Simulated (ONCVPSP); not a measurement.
## BLYP ONCV dataset for fermium, scalar-relativistic all-electron reference.

ONCVPSP 4.0.1 was run on this input:

```
# ATOM AND REFERENCE CONFIGURATION
# atsym  z   nc   nv     iexc    psfile
  Fm 100.00   13    5  -106131      upf
#
#   n    l    f
    1    0    2.00
    2    0    2.00
    2    1    6.00
    3    0    2.00
    3    1    6.00
    3    2   10.00
    4    0    2.00
    4    1    6.00
    4    2   10.00
    4    3   14.00
    5    0    2.00
    5    1    6.00
    5    2   10.00
    5    3   12.00
    6    0    2.00
    6    1    6.00
    6    2    1.00
    7    0    1.00
#
# PSEUDOPOTENTIAL AND OPTIMIZATION
# lmax
    3
#
#   l,   rc,      ep,       ncon, nbas, qcut
    0    2.05    0.00    3    8    7.40
    1    2.30    0.00    4    9    4.80
    2    3.95    0.00    4    9    4.70
    3    1.40    0.00    4    8   14.50
#
# LOCAL POTENTIAL
# lloc, lpopt,  rc(5),   dvloc0
    4    5    1.30    6.00
#
# VANDERBILT-KLEINMAN-BYLANDER PROJECTORs
# l, nproj, debl
    0    2    3.90
    1    2    2.60
    2    2    3.30
    3    2    1.20
#
# MODEL CORE CHARGE
# icmod, fcfact, rcfact
    3    2.50    1.45
#
# LOG DERIVATIVE ANALYSIS
# epsh1, epsh2, depsh
   -4.00    5.00    0.02
#
# OUTPUT GRID
# rlmax, drl
    6.00    0.01
#
# TEST CONFIGURATIONS
# ncnf
    4
# nvcnf
#   n    l    f
    5
    5    3   12.00
    6    0    2.00
    6    1    6.00
    6    2    0.00
    7    0    2.00
#
    5
    5    3   12.00
    6    0    2.00
    6    1    6.00
    6    2    0.00
    7    0    1.00
#
    5
    5    3   12.00
    6    0    2.00
    6    1    6.00
    6    2    0.00
    7    0    0.00
#
    5
    5    3   12.00
    6    0    2.00
    6    1    6.00
    6    2    0.00
    7    0    1.50
#
```

Command:

```bash
oncvpsp.x < Fm.dat > Fm.out
```

Resulting log (shortened: citation, most of the input echo, consistency checks and plot data are left out):

```
ONCVPSP  (Optimized Norm-Conservinng Vanderbilt PSeudopotential)
scalar-relativistic version 4.0.1

#   n    l    f        energy (Ha)
    1    0    2.00    -5.2553457E+03
    2    0    2.00    -1.0154311E+03
    2    1    6.00    -8.1385998E+02
    3    0    2.00    -2.6294345E+02
    3    1    6.00    -2.0812716E+02
    3    2   10.00    -1.6707888E+02
    4    0    2.00    -7.0076815E+01
    4    1    6.00    -5.2265785E+01
    4    2   10.00    -3.6628956E+01
    4    3   14.00    -2.0812815E+01
    5    0    2.00    -1.6072541E+01
    5    1    6.00    -1.0365459E+01
    5    2   10.00    -5.0126424E+00
    5    3   12.00    -1.7933967E-01
    6    0    2.00    -2.2047605E+00
    6    1    6.00    -9.1328280E-01
    6    2    1.00    -2.4160081E-02
    7    0    1.00    -1.5558596E-01

Reference configufation results
  iterations    33
  all-electron total energy (Ha)   -3.47349320D+04

Begin loop to  construct optimized pseudo wave functions
and semi-local pseudopoentials for all angular momenta

Calculating optimized projector #   1

 for l=   0

    Fraction of norm inside rc  0.961218
    Optimizing pswf for qcut=   7.39 a_B^-1,  ecut=  27.32 Ha
    Residual kinetic energy error=  3.46D-08 Ha

    Energy error per electron        Cutoff
         Ha          eV             Ha
         0.01000     0.27211       12.80
         0.00100     0.02721       16.66
         0.00010     0.00272       19.70
         0.00001     0.00027       22.25

Calculating optimized projector #   2

 for l=   0

    Fraction of norm inside rc  0.060060
    Optimizing pswf for qcut=   7.39 a_B^-1,  ecut=  27.32 Ha
    Residual kinetic energy error=  1.10D-08 Ha

    Energy error per electron        Cutoff
         Ha          eV             Ha
         0.01000     0.27211        9.44
         0.00100     0.02721       14.39
         0.00010     0.00272       18.15
         0.00001     0.00027       21.29

   Wellstate for l =  1  n =  8
     eigenvalue =   1.6867
     asymptotic potential =   2.1867
     half-point radius =  3.9954

Calculating optimized projector #   1

 for l=   1

    Fraction of norm inside rc  0.886918
    Optimizing pswf for qcut=   4.80 a_B^-1,  ecut=  11.51 Ha
    Residual kinetic energy error=  1.32D-05 Ha

    Energy error per electron        Cutoff
         Ha          eV             Ha
         0.01000     0.27211        4.97
         0.00100     0.02721        6.38
         0.00010     0.00272        7.56
         0.00001     0.00027       15.47

Calculating optimized projector #   2

 for l=   1

    Fraction of norm inside rc  0.172437
    Optimizing pswf for qcut=   4.80 a_B^-1,  ecut=  11.51 Ha
    Residual kinetic energy error=  2.15D-04 Ha

    Energy error per electron        Cutoff
         Ha          eV             Ha
         0.01000     0.27211        5.09
         0.00100     0.02721        6.13
         0.00010     0.00272       19.53
         0.00001     0.00027       61.50

   Wellstate for l =  2  n = 11
     eigenvalue =   3.2758
     asymptotic potential =   3.7758
     half-point radius =  6.8251

Calculating optimized projector #   1

 for l=   2

    Fraction of norm inside rc  0.534761
    Optimizing pswf for qcut=   4.70 a_B^-1,  ecut=  11.06 Ha
    Residual kinetic energy error=  1.70D-08 Ha

    Energy error per electron        Cutoff
         Ha          eV             Ha
         0.01000     0.27211        3.51
         0.00100     0.02721        5.15
         0.00010     0.00272        6.52
         0.00001     0.00027        7.72

Calculating optimized projector #   2

 for l=   2

    Fraction of norm inside rc  0.200548
    Optimizing pswf for qcut=   4.70 a_B^-1,  ecut=  11.06 Ha
    Residual kinetic energy error=  8.44D-07 Ha

    Energy error per electron        Cutoff
         Ha          eV             Ha
         0.01000     0.27211        6.84
         0.00100     0.02721        8.59
         0.00010     0.00272        9.62
         0.00001     0.00027       10.76

   Wellstate for l =  3  n =  6
     eigenvalue =   1.0207
     asymptotic potential =   1.5207
     half-point radius =  3.6653

Calculating optimized projector #   1

 for l=   3

    Fraction of norm inside rc  0.767515
    Optimizing pswf for qcut=  14.51 a_B^-1,  ecut= 105.33 Ha
    Residual kinetic energy error=  2.54D-07 Ha

    Energy error per electron        Cutoff
         Ha          eV             Ha
         0.01000     0.27211       59.00
         0.00100     0.02721       70.52
         0.00010     0.00272       79.76
         0.00001     0.00027       87.80

Calculating optimized projector #   2

 for l=   3

    Fraction of norm inside rc  0.072392
    Optimizing pswf for qcut=  14.51 a_B^-1,  ecut= 105.33 Ha
    Residual kinetic energy error=  2.95D-09 Ha

    Energy error per electron        Cutoff
         Ha          eV             Ha
         0.01000     0.27211       50.14
         0.00100     0.02721       63.71
         0.00010     0.00272       74.98
         0.00001     0.00027       84.35

Construct Vanderbilt / Kleinmman-Bylander projectors

B matrix Hermiticity error, ll=   0
   1   2    2.3626E-04

  Orthonormal projector coefficients  8.6785E+00  9.2771E-01

B matrix Hermiticity error, ll=   1
   1   2   -3.3416E-04

  Orthonormal projector coefficients  5.1149E+00  9.5691E-01

B matrix Hermiticity error, ll=   2
   1   2    1.1192E-04

  Orthonormal projector coefficients  1.0300E+01  1.9708E+00

B matrix Hermiticity error, ll=   3
   1   2    2.4834E-04

  Orthonormal projector coefficients -1.4071E+01 -3.8911E+00

Model core correction analysis
  based on d2Exc/dn_idn_j

d2excae - all-electron derivatives

   -1.474867D-02   -1.376679D-02   -9.977977D-03   -2.160353D-03
   -1.828575D-03
   -1.376671D-02   -2.013253D-02   -1.565148D-02   -2.371750D-03
   -1.365075D-03
   -9.977873D-03   -1.565144D-02   -1.790270D-02   -5.458869D-03
   -3.767264D-03
   -2.160250D-03   -2.371726D-03   -5.458730D-03   -1.443600D-02
   -1.629813D-02
   -1.828336D-03   -1.364974D-03   -3.766637D-03   -1.629800D-02
   -2.162850D-02

d2excps - pseudofunction derivatives with no core correction

   -2.512524D-02   -2.066293D-02   -1.395836D-02   -2.316518D-03
   -2.302224D-03
   -2.066292D-02   -2.225250D-02   -1.717664D-02   -2.568102D-03
   -1.508404D-03
   -1.395832D-02   -1.717660D-02   -1.783602D-02   -5.500765D-03
   -3.911693D-03
   -2.316416D-03   -2.568082D-03   -5.500625D-03   -1.459890D-02
   -1.640409D-02
   -2.302002D-03   -1.508278D-03   -3.911070D-03   -1.640397D-02
   -2.163953D-02

rms 2nd derivative error    3.126251E-03

rmatch, rhocmatch    0.8955   21.4932

Teter function model core charge with specified parameters

d2excps - pseudofunction derivatives with core correction

   -1.909545D-02   -1.662635D-02   -1.196613D-02   -2.235174D-03
   -2.031362D-03
   -1.662631D-02   -1.890466D-02   -1.519759D-02   -2.450782D-03
   -1.330792D-03
   -1.196607D-02   -1.519756D-02   -1.655396D-02   -5.389035D-03
   -3.820498D-03
   -2.235070D-03   -2.450756D-03   -5.388885D-03   -1.457890D-02
   -1.639762D-02
   -2.031127D-03   -1.330690D-03   -3.819873D-03   -1.639750D-02
   -2.162319D-02

rms 2nd derivative error    1.371965E-03

Pseudoatom total energy -163.256655

Diagnostic tests using Vanderbilt-Kleinman-Bylander pseudopotentials
  1 or more projectors used as specified by nproj input data

   l    rcore       rmatch      e in        delta e   norm test  slope test

   0   2.0568676   2.1193186  -2.2047605   0.0000018   1.0002000   1.0001895
   0   2.0568676   2.1193186  -0.1555860   0.0000024   1.0000356   1.0000239

   1   2.3044536   2.3744218  -0.9132828  -0.0000004   1.0001036   1.0001070
   1   2.3044536   2.3744218   1.6867172   0.0000285   1.0002145   1.0002145

   2   3.9717712   4.0923627  -0.0241601   0.0000002   0.9999240   0.9999301
   2   3.9717712   4.0923627   3.2758399   0.0000156   1.0003497   1.0003497

   3   1.4026056   1.4451918  -0.1793397  -0.0000003   1.0002797   1.0002723
   3   1.4026056   1.4451918   1.0206603  -0.0000065   1.0005242   1.0005242

 Testing for bound ghosts
   n   l    E NL Schr. Eq   E Basis Diag.   E Cutoff

   1   0       -2.204759       -2.204739     62.61
   2   0       -0.155584       -0.121835     62.61

   2   1       -0.913283       -0.913276     74.65

   3   2       -0.024160       -0.022271     28.06

   4   3       -0.179340       -0.176823    197.74

 Testing for highly-localized positive-energy ghosts
       l    <radius>/rc     E Basis Diag.   E Cutoff

       0        0.362980        3.815046     62.61  WARNING - GHOST(+)

       2        0.685221       15.637906     28.06  WARNING - GHOST(+)

Test configuration 0

   n   l     f        eae           eps        diff
   1   0  2.0000-5255.34574359
   2   0  2.0000-1015.43109705
   2   1  6.0000 -813.85997839
   3   0  2.0000 -262.94345456
   3   1  6.0000 -208.12716279
   3   2 10.0000 -167.07888396
   4   0  2.0000  -70.07681519
   4   1  6.0000  -52.26578500
   4   2 10.0000  -36.62895560
   4   3 14.0000  -20.81281453
   5   0  2.0000  -16.07254135
   5   1  6.0000  -10.36545888
   5   2 10.0000   -5.01264241
   5   3 12.0000   -0.17933967   -0.17933998   -3.13D-07
   6   0  2.0000   -2.20476053   -2.20475873    1.80D-06
   6   1  6.0000   -0.91328280   -0.91328324   -4.31D-07
   6   2  1.0000   -0.02416008   -0.02415987    2.13D-07
   7   0  1.0000   -0.15558596   -0.15558359    2.37D-06

    Total energies and differences
      AE_ref= -3.47349320D+04  AE_tst= -3.47349320D+04  dif=  0.00D+00
      PS_ref= -1.63256655D+02  PS_tst= -1.63256655D+02  dif= -3.47D-11
      PSP excitation error=  3.47D-11

Test configuration 1

   n   l     f        eae           eps        diff
   1   0  2.0000-5255.33726191
   2   0  2.0000-1015.42387816
   2   1  6.0000 -813.85277268
   3   0  2.0000 -262.93612348
   3   1  6.0000 -208.11982779
   3   2 10.0000 -167.07163866
   4   0  2.0000  -70.06948628
   4   1  6.0000  -52.25848444
   4   2 10.0000  -36.62169110
   4   3 14.0000  -20.80552220
   5   0  2.0000  -16.06553344
   5   1  6.0000  -10.35860677
   5   2 10.0000   -5.00619118
   5   3 12.0000   -0.17354614   -0.17256875    9.77D-04
   6   0  2.0000   -2.19998805   -2.19925004    7.38D-04
   6   1  6.0000   -0.90749891   -0.90718737    3.12D-04
   7   0  2.0000   -0.14608569   -0.14605838    2.73D-05

    Total energies and differences
      AE_ref= -3.47349320D+04  AE_tst= -3.47350630D+04  dif= -1.31D-01
      PS_ref= -1.63256655D+02  PS_tst= -1.63387750D+02  dif= -1.31D-01
      PSP excitation error=  1.45D-04

Test configuration 2

   n   l     f        eae           eps        diff
   1   0  2.0000-5255.59034272
   2   0  2.0000-1015.67603155
   2   1  6.0000 -814.10493263
   3   0  2.0000 -263.18747604
   3   1  6.0000 -208.37117315
   3   2 10.0000 -167.32300320
   4   0  2.0000  -70.32096476
   4   1  6.0000  -52.50998410
   4   2 10.0000  -36.87318335
   4   3 14.0000  -21.05692836
   5   0  2.0000  -16.31713884
   5   1  6.0000  -10.61042150
   5   2 10.0000   -5.25836214
   5   3 12.0000   -0.42617204   -0.42513964    1.03D-03
   6   0  2.0000   -2.45417026   -2.45320176    9.68D-04
   6   1  6.0000   -1.16078633   -1.16020498    5.81D-04
   7   0  1.0000   -0.35463455   -0.35455202    8.25D-05

    Total energies and differences
      AE_ref= -3.47349320D+04  AE_tst= -3.47348154D+04  dif=  1.17D-01
      PS_ref= -1.63256655D+02  PS_tst= -1.63140005D+02  dif=  1.17D-01
      PSP excitation error=  4.96D-06

Test configuration 3

psatom: WARNING lschvkbb convergence error n,l,iter=   3   2   3
ea(ii),et,emin,emax -2.415987E-02 -2.657585E-02 -2.657585E-02 -2.657585E-02
run_config: WARNING for fully non-local PS atom, stg. 1
 WARNING no output for configuration 4

Test configuration 4

   n   l     f        eae           eps        diff
   1   0  2.0000-5255.45809307
   2   0  2.0000-1015.54431669
   2   1  6.0000 -813.97321452
   3   0  2.0000 -263.05621936
   3   1  6.0000 -208.23992082
   3   2 10.0000 -167.19173991
   4   0  2.0000  -70.18963933
   4   1  6.0000  -52.37864737
   4   2 10.0000  -36.74185123
   4   3 14.0000  -20.92564505
   5   0  2.0000  -16.18575022
   5   1  6.0000  -10.47891814
   5   2 10.0000   -5.12666505
   5   3 12.0000   -0.29427434   -0.29327070    1.00D-03
   6   0  2.0000   -2.32141242   -2.32057043    8.42D-04
   6   1  6.0000   -1.02864535   -1.02821272    4.33D-04
   7   0  1.5000   -0.24652193   -0.24646964    5.23D-05

    Total energies and differences
      AE_ref= -3.47349320D+04  AE_tst= -3.47349652D+04  dif= -3.32D-02
      PS_ref= -1.63256655D+02  PS_tst= -1.63289973D+02  dif= -3.33D-02
      PSP excitation error=  8.87D-05
```

The run took about 8.8 s on one core of a shared server CPU.
